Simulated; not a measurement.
Computed with an electronic-structure code on PBE0-D4/def2-TZVP structures; ΔE is electronic, products minus reactants. CCSD(T)/CBS is the MP2 limit (def2-TZVPP, def2-QZVPP) plus CCSD(T) − MP2 in def2-TZVPP, frozen cores. This one scheme is used for every species. Functionals use def2-TZVPP. HSE06 is defined as in plane-wave codes. Each species was taken in one conformer, which may not be the lowest.

Consider the cleavage of the Si–Al bond: `FC[SiH](F)[AlH2]` + NH₃ → `N[SiH](F)CF` + `[AlH3]`.

`FC[SiH](F)[AlH2]`:

Cartesian coordinates in Å:
```
F -1.924 1.011 1.689
C -0.893 1.056 0.758
Si -0.178 -0.661 0.413
F 0.544 -1.193 1.751
Al 1.407 -0.630 -1.493
H -0.126 1.742 1.135
H -1.289 1.482 -0.173
H -1.335 -1.567 0.158
H 2.798 -1.389 -1.424
H 0.996 0.151 -2.815
```

NH₃:

Cartesian coordinates in Å:
```
N -0.172 0.212 0.070
H 0.694 0.549 -0.332
H 0.073 -0.354 0.873
H -0.595 -0.406 -0.611
```

`N[SiH](F)CF`:

Z-matrix (Å, degrees):
```
Si
F 1 1.605
C 1 1.885 2 107.5
N 1 1.691 2 114.6 3 -118.4
H 1 1.481 2 105.3 3 120.2
F 3 1.397 1 109.5 2 -84.0
H 3 1.095 1 112.3 2 35.9
H 3 1.095 1 111.0 2 157.0
H 4 1.006 1 122.9 2 -71.7
H 4 1.007 1 120.0 2 81.9
```

`[AlH3]`:

Z-matrix (Å, degrees):
```
Al
H 1 1.586
H 1 1.586 2 120.0
H 1 1.586 2 120.0 3 -179.9
```

```
             level  ΔE (kJ/mol)  difference from CCSD(T)/CBS
           BLYP-D4        -78.8                          5.1
          BHLYP-D4        -91.8                         -7.9
           ωB97M-V        -92.9                         -9.0
               PBE        -63.0                         20.9
            r2SCAN        -81.2                          2.7
             HSE06        -71.2                         12.7
             BHLYP        -93.0                         -9.1
         CAM-B3LYP        -92.5                         -8.6
RPA@PBE/def2-TZVPP        -83.3                          0.6
      MP2/def2-SVP        -99.2                        -15.3
     CCSD/def2-SVP        -91.2                         -7.3
SCS-MP2/def2-TZVPP        -93.5                         -9.6
   CCSD/def2-TZVPP        -86.9                         -3.0
SCS-MP2/def2-QZVPP        -93.2                         -9.3
      HF/CBS(def2)       -100.9                        -17.0
     MP2/CBS(def2)        -92.7                         -8.8
       CCSD(T)/CBS        -83.9                            0
```

Largest T1 diagnostic among the species: 0.012.

From PBE to PBE0 (25 % exact exchange), in def2-TZVPP and without D4, ΔE moves by −8.4 kJ/mol. Leaving LDA and LC-ωPBE aside and taking each functional with its dispersion term where it has one, the values, not all of them listed here, spread over 29.1 kJ/mol, from B97M-V to PBE-D4. LDA lies −12.6 kJ/mol from PBE without D4. In def2-TZVPP, CCSD(T) changes the Hartree–Fock value by +15.6 kJ/mol (the triples alone add +2.1 kJ/mol) and MP2 changes it by +6.8 kJ/mol.

CCSD(T)/CBS has its own doubt, a few kJ/mol and more with outer-core shells, so smaller differences from it don't rank the levels.

Wall times of runs on species here (4 to 10 atoms): BLYP-D4/def2-TZVPP single point (4 runs), 0.35 to 1.9 s each on 2 to 4 threads; PBE-D4/def2-TZVPP single point (4 runs), 0.4 to 2.3 s each on 2 to 4 threads; LC-wPBE/def2-TZVPP single point (3 runs), 0.75 to 2.7 s each on 2 to 4 threads; wB97M-V/def2-TZVPP single point (4 runs), 1.4 to 11 s each on 2 to 4 threads; MP2/def2-QZVPP single point (2 runs), 9 to 18 s each on 4 threads; PBE0-D4/def2-TZVP vibrational analysis (4 runs), 6 s to 2.3 min each on 2 to 4 threads. They ran on various AMD EPYC, Arm Neoverse and Intel Xeon processors (where recorded). Some hosts were shared, so the times are rough. The program was a development build.
